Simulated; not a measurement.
Ce44+, 14 electrons, occupied as [He] 2s2 2p5 3s2 3p2 3d1 (not the ground configuration). Calculated with a radial shooting solver on a logarithmic mesh with Libxc functionals: non-relativistic Kohn-Sham, PBEsol, spin-polarised, spherical densities, point nucleus; open shells are filled with parallel spins first (spin-orbit coupling, left out, can overturn this in heavy ions); relativity is left out, which matters for an element this heavy.

Unscreened Slater integrals over Kohn-Sham orbitals (hartree). They are taken over the spin-up orbitals.

integral,value
"F0(3d,3d)",4.2275
"F2(3d,3d)",2.2060
"F4(3d,3d)",1.4322
"F0(3d,3p)",3.8495
"F2(3d,3p)",1.8384
"G1(3d,3p)",1.8663
"G3(3d,3p)",1.2770
"F0(3d,3s)",3.7173
"G2(3d,3s)",1.3214
"F0(3d,2p)",5.3006
"F2(3d,2p)",1.7028
"G1(3d,2p)",1.6369
"G3(3d,2p)",0.94869
"F0(3p,3p)",3.6316
"F2(3p,3p)",1.8297
"F0(3p,3s)",3.5212
"G1(3p,3s)",2.2381
"F0(3p,2p)",4.7820
"F2(3p,2p)",1.2474
"G0(3p,2p)",0.48724
"G2(3p,2p)",0.54396
"F0(3s,3s)",3.4324
"F0(3s,2p)",4.4952
"G1(3s,2p)",0.47091
"F0(2p,2p)",9.7690
"F2(2p,2p)",4.6866

Derived for the open shells (J is the average intra-shell exchange parameter used in DFT+U). 2p: J = F2/5 = 0.9373 hartree. 3p: J = F2/5 = 0.3659 hartree. 3d: Racah B = F2/49 - 5 F4/441 = 0.02878 hartree, C = 35 F4/441 = 0.1137 hartree, C/B = 3.95, F4/F2 = 0.649, J = (F2 + F4)/14 = 0.2599 hartree.

Timing: the run behind this took 0.12 s of wall time on one thread (processor not recorded).
